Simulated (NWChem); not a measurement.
# GaH$_{3}$OF$_{2}$; SMILES of its parts O.[F][GaH][F]

```xyz
7

Ga    -0.2901     0.0004    -0.3370
H     -0.7770     0.0012    -1.8108
F     -0.3092    -1.4607     0.6788
F     -0.3044     1.4616     0.6788
O      1.8216    -0.0031    -0.0976
H      1.8612    -0.7824     0.4927
H      1.8638     0.7760     0.4927
```
Atoms are numbered in this order, from 1.

Level: B3LYP/6-31G* (spherical d) (NWChem), optimised geometry, unscaled harmonic frequencies. 

Problem. List the harmonic frequencies with IR intensities, and the thermochemistry.

Solution. 
| frequency (cm⁻¹) | IR intensity (km/mol) |
|---|---|
| 78 | 0.0 |
| 167 | 66.9 |
| 205 | 35.8 |
| 327 | 24.8 |
| 345 | 75.0 |
| 529 | 43.9 |
| 571 | 93.5 |
| 640 | 75.2 |
| 655 | 10.8 |
| 693 | 357.7 |
| 726 | 57.2 |
| 1690 | 91.3 |
| 2031 | 67.9 |
| 3628 | 53.8 |
| 3726 | 144.1 |

The zero-point energy is 22.9 kcal/mol and the thermal correction to the enthalpy at 298.15 K (with zero-point energy) is 27.5 kcal/mol. The heat capacity Cv is 20.7 cal/(mol K). The entropy at 298.15 K and 1 atm (symmetry number 1) comes out as 79.6 cal/(mol K) and the dipole moment comes out as 2.53 D.

Rigid rotor and harmonic oscillator; modes under 100 cm⁻¹ make the entropy uncertain.
